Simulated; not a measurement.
`CCB(C)O`. Charge 0, multiplicity 1.

```xyz
14

C    -1.537    1.158    0.327
C    -0.080    0.730    0.451
B     0.347   -0.572   -0.335
C     1.786   -1.185   -0.208
O    -0.535   -1.224   -1.144
H    -1.810    1.368   -0.713
H    -1.751    2.066    0.895
H    -2.218    0.385    0.698
H     0.580    1.542    0.118
H     0.186    0.591    1.507
H     2.024   -1.874   -1.021
H     1.849   -1.754    0.728
H     2.564   -0.419   -0.149
H    -1.404   -0.813   -1.154
```

**Question.** What are the harmonic wavenumbers in cm⁻¹ at PBE0-D4/def2-TZVP (finite differences of forces, unscaled)? (Best estimate.)

**Answer.** Computed: 59, 77, 206, 216, 325, 388, 475, 588, 701, 718, 848, 867, 969, 992, 1017, 1067, 1195, 1264, 1307, 1357, 1378, 1407, 1433, 1458, 1466, 1499, 1504, 3025, 3031, 3037, 3053, 3094, 3101, 3112, 3137, 3849.

**Question.** Is this a minimum?

**Answer.** Yes, all 36 modes are real.

**Question.** Give the ideal-gas thermochemistry at 298.15 K and 1 bar (rigid rotor, harmonic oscillator; point group C1, symmetry number 1).

**Answer.** Zero-point energy 318.3 kJ/mol; H(298) − E = 339.8 kJ/mol; entropy 344.2 J/(mol·K), of which translation 162.2, rotation 108.7, vibration 73.3; G(298) − E = 237.1 kJ/mol. Modes under 100 cm⁻¹ are hindered rotations or soft bends, so the harmonic entropy is rough.

Wall times of runs on this molecule (14 atoms): PBE0-D4/def2-TZVP relaxation, 35 s; PBE0-D4/def2-TZVP vibrational analysis, 3.1 min. They ran on 4 threads of Arm Neoverse V2. The hosts were shared, so the times are rough. The program was a development build.
